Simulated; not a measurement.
Mulliken charges of `FC1=CO[SiH]1Cl` from ωB97M-V/def2-TZVPP (PBE0-D4/def2-TZVP geometry).

```json
{"atom": "F1", "x (Å)": "0.664", "y (Å)": "-1.331", "z (Å)": "1.767", "charge (e)": "-0.187"}
{"atom": "C2", "x (Å)": "0.385", "y (Å)": "-0.572", "z (Å)": "0.721", "charge (e)": "-0.057"}
{"atom": "C3", "x (Å)": "1.153", "y (Å)": "-0.246", "z (Å)": "-0.326", "charge (e)": "0.177"}
{"atom": "O4", "x (Å)": "0.398", "y (Å)": "0.563", "z (Å)": "-1.180", "charge (e)": "-0.387"}
{"atom": "Si5", "x (Å)": "-0.942", "y (Å)": "0.338", "z (Å)": "-0.169", "charge (e)": "0.521"}
{"atom": "Cl6", "x (Å)": "-1.692", "y (Å)": "2.067", "z (Å)": "0.580", "charge (e)": "-0.176"}
{"atom": "H7", "x (Å)": "2.168", "y (Å)": "-0.486", "z (Å)": "-0.623", "charge (e)": "0.127"}
{"atom": "H8", "x (Å)": "-2.044", "y (Å)": "-0.389", "z (Å)": "-0.826", "charge (e)": "-0.019"}
```

Q: By hand: the dipole of these point charges (1 e Å = 4.8032 D).

A: Σ q r = (0.025, -0.222, -0.226) e Å, of length 0.318 e Å = 1.53 D.

Q: How does the dipole of the full density compare? (Best estimate.)

A: The calculation gave: (-0.009, -0.144, -0.079) e Å, 0.79 D; the point charges give 1.94 times that, at 18° from its direction.

Point charges leave out the atoms' own dipoles, such as those of lone pairs, and Mulliken's split depends on the basis, so the two needn't agree.

Wall-clock times of runs on this molecule (8 atoms): PBE0-D4/def2-TZVPP single point, 3.1 s; B97M-V/def2-TZVPP single point, 6 s; wB97M-V/def2-TZVPP single point, 8 s; PBE0-D4/def2-TZVP relaxation, 29 s; PBE0-D4/def2-TZVP vibrational analysis, 1.8 min. They ran on 4 threads of AMD EPYC 7B13. The hosts were shared, so the times are rough. The program was a development build.
